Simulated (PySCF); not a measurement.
Computed with PBE0-D3(BJ)/def2-TZVP // PBE0-D3(BJ)/def2-SVP in PySCF.

```python
import json, numpy as np
from pyscf import gto, dft
from fastk import lowrank_exchange
atoms = """
Ga    -0.000077    -0.000035    -0.000290
H      1.558287    -0.193831     0.010245
H     -0.947125    -1.252558    -0.005378
H     -0.611084     1.446425    -0.004578
"""
def scf(charge, spin, dm0=None):
    mol = gto.M(atom=atoms, basis='def2-tzvp', ecp={}, charge=charge, spin=spin, verbose=4, max_memory=10080)
    mf = dft.KS(mol, xc='pbe0').density_fit(auxbasis="def2-universal-jkfit")
    mf.disp = 'd3bj'
    mf.grids.level = 3
    mf.conv_tol = 1e-8
    mf.max_cycle = 60
    mf.kernel(dm0)
    if not mf.converged:
        mf = mf.newton().run(mf.mo_coeff, mf.mo_occ).undo_soscf()
    return mf
mf = scf(0, 0)
lowrank_exchange(mf)  # same exchange matrices as the stock routine, built faster for response steps
e, occ = np.ravel(mf.mo_energy), np.ravel(mf.mo_occ)
ev = 27.211386245988
occupied, empty = np.sort(e[occ > 0]) * ev, np.sort(e[occ == 0]) * ev
print("highest occupied levels (eV):", np.round(occupied[-6:], 3))
print("lowest empty levels (eV):", np.round(empty[:6], 3))
res = dict(converged=bool(mf.converged), energy=mf.e_tot, dispersion=float(mf.get_dispersion()) if mf.do_disp() else 0.0, nlc=bool(mf.do_nlc()), nao=mf.mol.nao, cycles=mf.cycles,
           occupied=occupied[-8:].tolist(), empty=empty[:8].tolist(), dipole=mf.dip_moment().tolist(), s2=float(mf.spin_square()[0]),
           mulliken=mf.mulliken_pop(verbose=3)[1].tolist(), meta_lowdin=mf.mulliken_meta(verbose=3)[1].tolist())
mf.grids = dft.gen_grid.Grids(mf.mol).set(level=1).build()  # coarser grid for the response steps
dm = mf.make_rdm1()
res["vertical"] = []
for charge, spin in [(1, 1)]:
    ion = scf(charge, spin, np.array([dm / 2, dm / 2]) if dm.ndim == 2 else dm.sum(0))
    res["vertical"].append(dict(charge=charge, spin=spin, energy=ion.e_tot, converged=bool(ion.converged), s2=float(ion.spin_square()[0]), homo=float(np.ravel(ion.mo_energy)[np.ravel(ion.mo_occ) > 0].max() * ev)))
json.dump(res, open("result.json", "w"))
```

Output (fastk is a local helper that only speeds up exchange builds; the second block of atomic charges is the meta-Löwdin one):

```
nuclear repulsion = 31.9239192451427
number of shells = 28
number of NR pGTOs = 124
number of NR cGTOs = 66
basis = def2-tzvp
ecp = {}

******** <class 'pyscf.df.df_jk.DFRKS'> ********
method = DFRKS
initial guess = minao
damping factor = 0
level_shift factor = 0
DIIS = <class 'pyscf.scf.diis.CDIIS'>
diis_start_cycle = 1
diis_space = 8
diis_damp = 0
SCF conv_tol = 1e-08
SCF conv_tol_grad = None
SCF max_cycles = 60
direct_scf = False
XC library pyscf.dft.libxc version 7.1.2
    S. Lehtola, C. Steigemann, M. J. T. Oliveira, and M. A. L. Marques,  SoftwareX 7, 1–5 (2018)
XC functionals = pbe0
    C. Adamo and V. Barone,  J. Chem. Phys. 110, 6158 (1999)
    M. Ernzerhof and G. E. Scuseria,  J. Chem. Phys. 110, 5029 (1999)
radial grids:
    Treutler-Ahlrichs [JCP 102, 346 (1995); DOI:10.1063/1.469408] (M4) radial grids

becke partition: Becke, JCP 88, 2547 (1988); DOI:10.1063/1.454033
grids dens level: 3
symmetrized grids: False
small_rho_cutoff = 0
Initial guess from minao.
tot grids = 50328
******** <class 'pyscf.df.df.DF'> ********
auxbasis = def2-universal-jkfit
Calc dispersion correction with DFTD3.
Parameters: xc=pbe0, version=d3bj, atm=False
init E= -1925.67756490013
  HOMO = -0.316159020553455  LUMO = -0.0823481543765947  gap/eV = 6.36232
cycle= 1 E= -1926.32335798886  delta_E= -0.646  |g|= 0.687  |ddm|= 1.39
  HOMO = -0.322553319008144  LUMO = -0.0842503393198371  gap/eV = 6.48455
cycle= 2 E= -1926.29978327089  delta_E= 0.0236  |g|=  0.9  |ddm|= 0.647
  HOMO = -0.312051148037143  LUMO = -0.0666896794894516  gap/eV = 6.67663
cycle= 3 E= -1926.36138748806  delta_E= -0.0616  |g|= 0.00886  |ddm|= 0.365
  HOMO = -0.315685402898826  LUMO = -0.0666106949331651  gap/eV = 6.77767
cycle= 4 E= -1926.36141988548  delta_E= -3.24e-05  |g|= 0.00352  |ddm|= 0.0164
  HOMO = -0.315824775566485  LUMO = -0.0670833912864301  gap/eV = 6.76860
cycle= 5 E= -1926.36142261661  delta_E= -2.73e-06  |g|= 0.000581  |ddm|= 0.00414
  HOMO = -0.315674704731561  LUMO = -0.0669710164001369  gap/eV = 6.76757
cycle= 6 E= -1926.36142266716  delta_E= -5.05e-08  |g|= 1.6e-05  |ddm|= 0.000493
  HOMO = -0.315679179277661  LUMO = -0.0669742211070234  gap/eV = 6.76761
cycle= 7 E= -1926.36142266723  delta_E= -6.78e-11  |g|= 6.5e-07  |ddm|= 2.99e-05
  HOMO = -0.315679375732335  LUMO = -0.0669743628200212  gap/eV = 6.76761
Extra cycle  E= -1926.36142266722  delta_E= 7.73e-12  |g|= 8.1e-07  |ddm|= 1.09e-06
converged SCF energy = -1926.36142266722
highest occupied levels (eV): [-23.274 -23.094 -23.094 -12.731  -8.591  -8.59 ]
lowest empty levels (eV): [-1.822  1.193  2.027  2.028  4.243  4.87 ]
Calc dispersion correction with DFTD3.
Parameters: xc=pbe0, version=d3bj, atm=False
Dipole moment(X, Y, Z, Debye): -0.00053, -0.00016, -0.00134
 ** Mulliken atomic charges  **
charge of    0Ga =      0.24385
charge of    1H =     -0.08130
charge of    2H =     -0.08127
charge of    3H =     -0.08128
 ** Mulliken atomic charges  **
charge of    0Ga =      0.21943
charge of    1H =     -0.07315
charge of    2H =     -0.07313
charge of    3H =     -0.07315
tot grids = 14832

nuclear repulsion = 31.9239192451427
number of shells = 28
number of NR pGTOs = 124
number of NR cGTOs = 66
basis = def2-tzvp
ecp = {}

******** <class 'pyscf.df.df_jk.DFUKS'> ********
method = DFUKS
initial guess = minao
damping factor = 0
level_shift factor = 0
DIIS = <class 'pyscf.scf.diis.CDIIS'>
diis_start_cycle = 1
diis_space = 8
diis_damp = 0
SCF conv_tol = 1e-08
SCF conv_tol_grad = None
SCF max_cycles = 60
direct_scf = False
number electrons alpha = 17  beta = 16
XC library pyscf.dft.libxc version 7.1.2
    S. Lehtola, C. Steigemann, M. J. T. Oliveira, and M. A. L. Marques,  SoftwareX 7, 1–5 (2018)
XC functionals = pbe0
    C. Adamo and V. Barone,  J. Chem. Phys. 110, 6158 (1999)
    M. Ernzerhof and G. E. Scuseria,  J. Chem. Phys. 110, 5029 (1999)
radial grids:
    Treutler-Ahlrichs [JCP 102, 346 (1995); DOI:10.1063/1.469408] (M4) radial grids

becke partition: Becke, JCP 88, 2547 (1988); DOI:10.1063/1.454033
grids dens level: 3
symmetrized grids: False
small_rho_cutoff = 0
tot grids = 50328
******** <class 'pyscf.df.df.DF'> ********
auxbasis = def2-universal-jkfit
Calc dispersion correction with DFTD3.
Parameters: xc=pbe0, version=d3bj, atm=False
init E= -1926.36142266722
  alpha nocc = 17  HOMO = -0.315679305082845  LUMO = -0.066974295917082

WARN: beta  nocc = 16  HOMO -0.31570552921243 >= LUMO -0.315679305082844

WARN: HOMO -0.315679305082845 >= LUMO -0.315679305082844

cycle= 1 E= -1925.92341028798  delta_E= 0.438  |g|= 0.155  |ddm|= 0.377
  alpha nocc = 17  HOMO = -0.593604061266266  LUMO = -0.328791021481518
  beta  nocc = 16  HOMO = -0.575830949928062  LUMO = -0.557093670084191
  HOMO = -0.575830949928  LUMO = -0.557093670084  gap/eV = 0.50987
cycle= 2 E= -1925.94499949067  delta_E= -0.0216  |g|= 0.123  |ddm|= 0.361
  alpha nocc = 17  HOMO = -0.596461289945761  LUMO = -0.309060515652073
  beta  nocc = 16  HOMO = -0.570627986999979  LUMO = -0.518977832173259
  HOMO = -0.570627987  LUMO = -0.518977832173  gap/eV = 1.40547
cycle= 3 E= -1925.95134711742  delta_E= -0.00635  |g|= 0.047  |ddm|= 0.115
  alpha nocc = 17  HOMO = -0.58882440899471  LUMO = -0.303050558279798
  beta  nocc = 16  HOMO = -0.562917649260286  LUMO = -0.503308748912951
  HOMO = -0.56291764926  LUMO = -0.503308748913  gap/eV = 1.62204
cycle= 4 E= -1925.95187820359  delta_E= -0.000531  |g|= 0.0116  |ddm|= 0.031
  alpha nocc = 17  HOMO = -0.584469143459479  LUMO = -0.303026051578561
  beta  nocc = 16  HOMO = -0.559497881455616  LUMO = -0.500843908955723
  HOMO = -0.559497881456  LUMO = -0.500843908956  gap/eV = 1.59606
cycle= 5 E= -1925.95202131837  delta_E= -0.000143  |g|= 0.00374  |ddm|= 0.0166
  alpha nocc = 17  HOMO = -0.585579463534737  LUMO = -0.303974014583941
  beta  nocc = 16  HOMO = -0.560635588179262  LUMO = -0.499667792725208
  HOMO = -0.560635588179  LUMO = -0.499667792725  gap/eV = 1.65902
cycle= 6 E= -1925.95205967882  delta_E= -3.84e-05  |g|= 0.00202  |ddm|= 0.0115
  alpha nocc = 17  HOMO = -0.585609160898028  LUMO = -0.303986707334734
  beta  nocc = 16  HOMO = -0.560636918195343  LUMO = -0.499500643066344
  HOMO = -0.560636918195  LUMO = -0.499500643066  gap/eV = 1.66360
cycle= 7 E= -1925.95207191247  delta_E= -1.22e-05  |g|= 0.00116  |ddm|= 0.00535
  alpha nocc = 17  HOMO = -0.585775141239346  LUMO = -0.304003718891208
  beta  nocc = 16  HOMO = -0.560665339446328  LUMO = -0.499440120985647
  HOMO = -0.560665339446  LUMO = -0.499440120986  gap/eV = 1.66602
cycle= 8 E= -1925.95208892299  delta_E= -1.7e-05  |g|= 0.00157  |ddm|= 0.00903
  alpha nocc = 17  HOMO = -0.585625076677791  LUMO = -0.303996499541062
  beta  nocc = 16  HOMO = -0.560640949236264  LUMO = -0.499477353082568
  HOMO = -0.560640949236  LUMO = -0.499477353083  gap/eV = 1.66435
cycle= 9 E= -1925.95208001854  delta_E= 8.9e-06  |g|= 0.00175  |ddm|= 0.00441
  alpha nocc = 17  HOMO = -0.586597588904104  LUMO = -0.303950329004577
  beta  nocc = 16  HOMO = -0.560881224050796  LUMO = -0.499105693541043
  HOMO = -0.560881224051  LUMO = -0.499105693541  gap/eV = 1.68100
cycle= 10 E= -1925.95213851818  delta_E= -5.85e-05  |g|= 0.00136  |ddm|= 0.0348
  alpha nocc = 17  HOMO = -0.587158168772688  LUMO = -0.30394814813344
  beta  nocc = 16  HOMO = -0.560997541108804  LUMO = -0.498898542963229
  HOMO = -0.560997541109  LUMO = -0.498898542963  gap/eV = 1.68980
cycle= 11 E= -1925.95216608071  delta_E= -2.76e-05  |g|= 0.000895  |ddm|= 0.0245
  alpha nocc = 17  HOMO = -0.587616700181167  LUMO = -0.303945815096842
  beta  nocc = 16  HOMO = -0.56083316781017  LUMO = -0.499079983573843
  HOMO = -0.56083316781  LUMO = -0.499079983574  gap/eV = 1.68039
cycle= 12 E= -1925.95217855606  delta_E= -1.25e-05  |g|= 0.000432  |ddm|= 0.0187
  alpha nocc = 17  HOMO = -0.587432645884654  LUMO = -0.303977012970529
  beta  nocc = 16  HOMO = -0.561112988502377  LUMO = -0.498720504141341
  HOMO = -0.561112988502  LUMO = -0.498720504141  gap/eV = 1.69779
cycle= 13 E= -1925.9521825375  delta_E= -3.98e-06  |g|= 0.000642  |ddm|= 0.0197
  alpha nocc = 17  HOMO = -0.587699104317685  LUMO = -0.303969760581469
  beta  nocc = 16  HOMO = -0.56084896897535  LUMO = -0.499012986606926
  HOMO = -0.560848968975  LUMO = -0.499012986607  gap/eV = 1.68264
cycle= 14 E= -1925.95218298002  delta_E= -4.43e-07  |g|= 3.58e-05  |ddm|= 0.00169
  alpha nocc = 17  HOMO = -0.587680727340159  LUMO = -0.303968324382001
  beta  nocc = 16  HOMO = -0.560867044640558  LUMO = -0.498987238017723
  HOMO = -0.560867044641  LUMO = -0.498987238018  gap/eV = 1.68384
cycle= 15 E= -1925.95218299858  delta_E= -1.86e-08  |g|= 2.59e-05  |ddm|= 0.00106
  alpha nocc = 17  HOMO = -0.587681061848381  LUMO = -0.303968888564602
  beta  nocc = 16  HOMO = -0.560867255756088  LUMO = -0.498987425322311
  HOMO = -0.560867255756  LUMO = -0.498987425322  gap/eV = 1.68384
cycle= 16 E= -1925.95218299881  delta_E= -2.3e-10  |g|= 2.51e-05  |ddm|= 0.000455
  alpha nocc = 17  HOMO = -0.587693768684565  LUMO = -0.303967961060081
  beta  nocc = 16  HOMO = -0.560862111398579  LUMO = -0.498994758683546
  HOMO = -0.560862111399  LUMO = -0.498994758684  gap/eV = 1.68350
Extra cycle  E= -1925.95218299926  delta_E= -4.5e-10  |g|= 1.59e-05  |ddm|= 4.97e-05
converged SCF energy = -1925.95218299926  <S^2> = 0.76045874  2S+1 = 2.0104315
```

Cost: roughly 12 core-seconds.
